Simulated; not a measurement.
Coupled-cluster diagnostics for FeF3 (the lowest doublet isomer of a short search).

Geometry of the doublet (PBE-D4/def2-TZVP):

| atom | x (Å) | y (Å) | z (Å) |
| --- | --- | --- | --- |
| Fe1 | 0.023 | -0.102 | 0.022 |
| F2 | -1.391 | -1.049 | 0.240 |
| F3 | -0.346 | 1.533 | -0.341 |
| F4 | 1.715 | -0.381 | 0.079 |

Correlated methods freeze 8 core orbitals; core or outer-core shells of Fe are correlated, in sets that lack core-valence functions. In CCSD on the charge 0 quartet the largest single amplitude is 0.17, so its Hartree–Fock determinant may place the open shell otherwise than the density functionals do. The structure comes from a short search, and lower isomers may exist.

Geometry of the charge 0 quartet (PBE-D4/def2-TZVP):

```xyz
4

Fe    0.168    0.014    0.081
F     0.188   -1.152    1.346
F    -1.363   -0.114   -0.659
F     1.008    1.252   -0.768
```

Geometry of the charge 0 sextet (PBE-D4/def2-TZVP):

```xyz
4

Fe    0.003   -0.003    0.002
F     1.406   -0.482   -0.968
F    -0.592    1.663   -0.079
F    -0.817   -1.178    1.044
```

Q: Estimate the CCSD(T) correlation energy, the shares of MP2 and (T), T1 and the reference's ⟨S²⟩ for: charge 0, quartet, own geometry in def2-TZVP; charge 0, sextet, own geometry in def2-TZVP; and the rough time on 4 threads of Arm Neoverse V2 on a shared host.

A: 
```
                          state      basis  correlation (eV)  MP2 share (%)  (T) share (%)     T1  ⟨S²⟩ (pure)  wall time                        remarks
charge 0, quartet, own geometry  def2-TZVP           -34.077           95.5            3.7  0.049  4.37 (3.75)    2.6 min  spin-contaminated (⟨S²⟩ 4.37)
 charge 0, sextet, own geometry  def2-TZVP           -32.571           96.8            3.0  0.029  8.76 (8.75)       82 s                              –
```
Customary marks for T1 are 0.02 (closed shells), 0.045 (open shells) and about 0.05 (3d metals). T1 exceeds 0.02 in 2 of 2 rows and 0.045 in 1; the higher it lies, the less the single-reference result can be trusted.
